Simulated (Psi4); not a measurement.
The aim was a calculation of ethyl methyl carbonate (C₄H₈O₃), singlet, at a GFN2-xTB geometry with HF/STO-3G in Psi4.

Psi4 was given this input:
```
memory 2 GB

molecule mol {
0 1
C    -5.73252430   -0.77788388   -0.06577957
C    -3.34486262    0.66199818    0.59758686
O    -1.23138103   -0.73374537   -0.35273140
C     1.02638912    0.27255945    0.08904529
O     1.41882136    2.21057409    1.19459487
O     2.79568989   -1.22949771   -0.89924112
C     5.32804951   -0.39294260   -0.57627529
H    -5.68937252   -2.64523519    0.78556841
H    -7.36896265    0.24554111    0.63166949
H    -5.88478858   -0.99003916   -2.10179762
H    -3.33904908    2.54933694   -0.25365546
H    -3.13776662    0.88046184    2.64598569
H     6.50807102   -1.83730198   -1.43541805
H     5.61250575    1.42529362   -1.50889988
H     5.77201101   -0.18909163    1.42810464
}

set {
  basis sto-3g
  reference rhf
}

energy('scf')
print_variables()
```

The log (banner, timings and long lists left out):

```
   => Loading Basis Set <=

    Name: STO-3G
    Role: ORBITAL
    Keyword: BASIS

         ---------------------------------------------------------
                                   SCF
               by Justin Turney, Rob Parrish, Andy Simmonett
                          and Daniel G. A. Smith
                              RHF Reference
         ---------------------------------------------------------

  ==> Geometry <==

    Molecular point group: c1
    Full point group: C1

    Geometry (in Angstrom), charge = 0, multiplicity = 1:

       Center              X                  Y                   Z               Mass
    ------------   -----------------  -----------------  -----------------  -----------------
         C           -5.804157846361    -0.783221715673    -0.063955717858    12.000000000000
         C           -3.416496166361     0.656660344327     0.599410712142    12.000000000000
         O           -1.303014576361    -0.739083205673    -0.350907547858    15.994914619570
         C            0.954755573639     0.267221614327     0.090869142142    12.000000000000
         O            1.347187813639     2.205236254327     1.196418722142    15.994914619570
         O            2.724056343639    -1.234835545673    -0.897417267858    15.994914619570
         C            5.256415963639    -0.398280435673    -0.574451437858    12.000000000000
         H           -5.761006066361    -2.650573025673     0.787392262142     1.007825032230
         H           -7.440596196361     0.240203274327     0.633493342142     1.007825032230
         H           -5.956422126361    -0.995376995673    -2.099973767858     1.007825032230
         H           -3.410682626361     2.543999104327    -0.251831607858     1.007825032230
         H           -3.209400166361     0.875124004327     2.647809542142     1.007825032230
         H            6.436437473639    -1.842639815673    -1.433594197858     1.007825032230
         H            5.540872203639     1.419955784327    -1.507076027858     1.007825032230
         H            5.700377463639    -0.194429465673     1.429928492142     1.007825032230

  Running in c1 symmetry.

  Rotational constants: A =      0.08118  B =      0.01262  C =      0.01117 [cm^-1]
  Rotational constants: A =   2433.68517  B =    378.32072  C =    334.76917 [MHz]
  Nuclear repulsion =  169.827611054822682

  Charge       = 0
  Multiplicity = 1
  Electrons    = 56
  Nalpha       = 28
  Nbeta        = 28

  ==> Algorithm <==

[...]
   @DF-RHF iter  68:  -372.65117127802557    3.38537e-09   1.15370e-06 DIIS
   @DF-RHF iter  69:  -372.65117127683641    1.18916e-09   1.11329e-06 DIIS
   @DF-RHF iter  70:  -372.65117127942125   -2.58484e-09   1.10939e-06 DIIS
   @DF-RHF iter  71:  -372.65117128118129   -1.76004e-09   1.10994e-06 DIIS
   @DF-RHF iter  72:  -372.65117127742263    3.75866e-09   1.11214e-06 DIIS
   @DF-RHF iter  73:  -372.65117126327505    1.41476e-08   1.09411e-06 DIIS
   @DF-RHF iter  74:  -372.65117123516382    2.81112e-08   1.07023e-06 DIIS
   @DF-RHF iter  75:  -372.65117120982927    2.53345e-08   1.11260e-06 DIIS
   @DF-RHF iter  76:  -372.65117117680569    3.30236e-08   9.07225e-07 DIIS
  Energy and wave function converged.

  ==> Post-Iterations <==

    Orbital Energies [Eh]
    ---------------------

    Doubly Occupied:

[...]
      28A     -0.089199

    Virtual:

[...]
    Final Occupation by Irrep:
              A
    DOCC [    28 ]
    NA   [    28 ]
    NB   [    28 ]

  @DF-RHF Final Energy:  -372.65117117680569

   => Energetics <=

    Nuclear Repulsion Energy =            169.8276110548226825
    One-Electron Energy =                -853.5856473039746106
    Two-Electron Energy =                 311.1068650723462383
    Total Energy =                       -372.6511711768056898

Computation Completed

Properties will be evaluated at   0.000000,   0.000000,   0.000000 [a0]

Properties computed using the SCF density matrix

 Multipole Moments:

 ------------------------------------------------------------------------------------
     Multipole            Electronic (a.u.)      Nuclear  (a.u.)        Total (a.u.)
 ------------------------------------------------------------------------------------

 L = 1.  Multiply by 2.5417464519 to convert [e a0] to [Debye]
 Dipole X            :          8.4749625           -7.5805952            0.8943672
 Dipole Y            :          0.7869109           -0.5648737            0.2220372
 Dipole Z            :         -0.1224020            0.1930081            0.0706061
 Magnitude           :                                                    0.9242177

 ------------------------------------------------------------------------------------

  Variable Map:
  ----------------------------------------------------------------------------
[...]
  Array Variable Map:
  ----------------------------------------------------------------------------
[...]
[...]
```

Diagnose this run.

Coordinates in bohr were typed where the program reads ångström. The run ends without an error, but with the wrong result: -372.65117 Eh against -375.81591 Eh for the correct input (3.16 Eh). Signs: nuclear repulsion 169.83 Eh in place of 320.93 Eh. Mend: convert the coordinates to ångström or declare the unit.
```diff
 0 1
-C    -5.73252430   -0.77788388   -0.06577957
-C    -3.34486262    0.66199818    0.59758686
-O    -1.23138103   -0.73374537   -0.35273140
-C     1.02638912    0.27255945    0.08904529
-O     1.41882136    2.21057409    1.19459487
-O     2.79568989   -1.22949771   -0.89924112
-C     5.32804951   -0.39294260   -0.57627529
-H    -5.68937252   -2.64523519    0.78556841
-H    -7.36896265    0.24554111    0.63166949
-H    -5.88478858   -0.99003916   -2.10179762
-H    -3.33904908    2.54933694   -0.25365546
-H    -3.13776662    0.88046184    2.64598569
-H     6.50807102   -1.83730198   -1.43541805
-H     5.61250575    1.42529362   -1.50889988
-H     5.77201101   -0.18909163    1.42810464
+C    -3.033521   -0.411638   -0.034809
+C    -1.770025    0.350314    0.316229
+O    -0.651619   -0.388281   -0.186657
+C     0.543142    0.144232    0.047121
+O     0.750808    1.169785    0.632152
+O     1.479415   -0.650622   -0.475858
+C     2.819482   -0.207936   -0.304952
+H    -3.010686   -1.399798    0.415705
+H    -3.899487    0.129935    0.334265
+H    -3.114096   -0.523906   -1.112223
+H    -1.766949    1.349051   -0.134229
+H    -1.660435    0.465920    1.400195
+H     3.443923   -0.972258   -0.759591
+H     2.970010    0.754233   -0.798475
+H     3.054417   -0.100063    0.755720
 }
```
